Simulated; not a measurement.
Species: Ra+. Configuration: [Rn] 7s1. All-electron calculation, scalar-relativistic Kohn-Sham, PBE, spin-polarised, spherical densities, point nucleus; open shells are filled with parallel spins first (spin-orbit coupling, left out, can overturn this in heavy ions). Program: a radial shooting solver on a logarithmic mesh with Libxc functionals.

Radial electron density D(r) = 4 pi r^2 rho(r):

```
   r/bohr * D(r) (the largest magnitude, 170, reaches the edge; | marks zero)
 0.001266 |       *
 0.001485 |         *
 0.001743 |           *
 0.002045 |             *
   0.0024 |                *
 0.002816 |                   *
 0.003305 |                       *
 0.003879 |                          *
 0.004552 |                              *
 0.005341 |                                 *
 0.006268 |                                    *
 0.007356 |                                      *
 0.008632 |                                       *
  0.01013 |                                       *
  0.01189 |                                      *
  0.01395 |                                     *
  0.01637 |                                   *
  0.01921 |                                   *
  0.02254 |                                    *
  0.02646 |                                        *
  0.03105 |                                              *
  0.03643 |                                                   *
  0.04275 |                                                      *
  0.05017 |                                                     *
  0.05888 |                                                 *
   0.0691 |                                            *
  0.08108 |                                          *
  0.09515 |                                             *
   0.1117 |                                                  *
    0.131 |                                                   *
   0.1538 |                                              *
   0.1805 |                                     *
   0.2118 |                               *
   0.2485 |                               *
   0.2916 |                                   *
   0.3422 |                                   *
   0.4016 |                            *
   0.4713 |                   *
   0.5531 |             *
    0.649 |           *
   0.7616 |         *
   0.8938 |        *
    1.049 |     *
    1.231 |   *
    1.444 |  *
    1.695 | *
    1.989 | *
    2.334 |*
    2.739 |*
    3.215 *
    3.772 *
    4.427 *
    5.195 *
    6.097 *
    7.154 *
    8.396 *
    9.853 *
    11.56 *
```

D(r) has 4 maxima, at r = 0.00935, 0.0452, 0.126, 0.313 bohr, and minima at 0.0185, 0.0798, 0.224 bohr, inside which lie 1.85, 10.90, 30.09 electrons.

Run time: the calculation behind this took 0.47 s of wall time on one thread (processor not recorded).
